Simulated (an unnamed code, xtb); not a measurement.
## C3H6OSeSi: which of two isomers lies lower

Structure I: `C=C1C[Si@H]([SeH])O1`, a singlet. Structure II: `C=C1O[SiH2]C[Se]1`, a singlet. Both are isolated molecules in the gas phase, relaxed with PBE-D3(BJ)/def2-SVP; the shapes shown needn't be the lowest conformers.

I (Å):

```xyz
12

C    -0.7140   -2.3865   -1.2947
C    -0.7201   -1.2886   -0.5213
C    -0.4082    0.1721   -0.8427
O    -1.0475   -1.2916    0.8386
Se    0.8041    1.0641    2.4771
Si   -0.7999    0.4183    0.9971
H    -0.4473   -2.3088   -2.3568
H    -0.9790   -3.3672   -0.8752
H    -1.1037    0.6415   -1.5672
H     0.6330    0.3626   -1.1702
H    -2.0292    1.1613    1.4260
H     1.8404    0.2513    1.7881
```

II (Å):

```yaml
atoms:
  - { symbol: C, position_ang: [-1.2622, 1.7222, -0.7669] }
  - { symbol: C, position_ang: [-0.8785, 0.4867, -0.3921] }
  - { symbol: C, position_ang: [0.0725, -1.6665, 1.2283] }
  - { symbol: O, position_ang: [-0.2264, -0.3762, -1.2152] }
  - { symbol: Se, position_ang: [-1.2692, -0.2271, 1.3856] }
  - { symbol: Si, position_ang: [0.1180, -1.9492, -0.6396] }
  - { symbol: H, position_ang: [-1.7412, 2.4024, -0.0515] }
  - { symbol: H, position_ang: [-1.0971, 2.0539, -1.8018] }
  - { symbol: H, position_ang: [1.4537, -2.3281, -1.2024] }
  - { symbol: H, position_ang: [-0.9381, -2.9230, -1.0738] }
  - { symbol: H, position_ang: [1.0437, -1.3543, 1.6610] }
  - { symbol: H, position_ang: [-0.3124, -2.5470, 1.7787] }
```

Quicker runs give these differences E(II) − E(I): GFN2-xTB −5.7 kJ/mol; HF/STO-3G −10.7 kJ/mol (at GFN2-xTB geometries); r2SCAN-D4/def2-SVP +35.2 kJ/mol (at GFN2-xTB geometries).

Task: Estimate E(II) − E(I) at the level CCSD(T)/def2-SVP + ΔMP2/def2-TZVPP.

Result: Calculated at CCSD(T)/def2-SVP + ΔMP2/def2-TZVPP: E(II) − E(I) = +29.1 kJ/mol, so structure I lies lower.

How the difference moves with the method:

```csv
level,geometry,E(II) − E(I) (kJ/mol),departure from the last row (kJ/mol),"job, with rough time for the two"
GFN2-xTB,GFN2-xTB,−5.7,−34.8,optimisation
HF/STO-3G,GFN2-xTB,−10.7,−39.8,"single point, 0.48 s"
r2SCAN-D4/def2-SVP,GFN2-xTB,+35.2,+6.1,"single point, 3.3 s"
PBE-D3(BJ)/def2-SVP,PBE-D3(BJ)/def2-SVP,+37.6,+8.5,"optimisation, 44 s"
HF/def2-SVP,PBE-D3(BJ)/def2-SVP,+42.7,+13.5,part of the CCSD(T) run
MP2/def2-SVP,PBE-D3(BJ)/def2-SVP,+40.7,+11.6,part of the CCSD(T) run
CCSD(T)/def2-SVP,PBE-D3(BJ)/def2-SVP,+41.8,+12.7,single point
CCSD(T)/def2-SVP + ΔMP2/def2-TZVPP,PBE-D3(BJ)/def2-SVP,+29.1,,"single point, 55 s"
```

As drawn, II has 2 C–Se, 1 Si–H in place of 1 C–C, 1 Se–Si, 1 Se–H. Structure I has a 4-membered ring, II a 5-membered ring.

GFN2-xTB, HF/STO-3G put the two in the other order. The largest departure from CCSD(T)/def2-SVP + ΔMP2/def2-TZVPP is that of HF/STO-3G, 39.8 kJ/mol. The last row adds to CCSD(T) the change of the MP2 difference between the two basis sets, here −12.7 kJ/mol, a large step that makes the value less sure.

With thermal terms from frequencies at re-optimised GFN2-xTB minima (ideal gas, soft modes damped towards free rotors, one conformer each, 298.15 K, 1 atm): on the last row, ΔE + ΔZPE = +30.2, ΔH = +29.0, ΔG = +32.6 kJ/mol.

The correlated steps freeze 18 core orbitals; the filled d shell of Se is correlated, in a basis made for valence electrons. Mirror images aren't counted in ΔG. Codes used: unnamed code, xtb 6.7.1; the last row on 4 threads of Arm Neoverse V1 on a shared host.
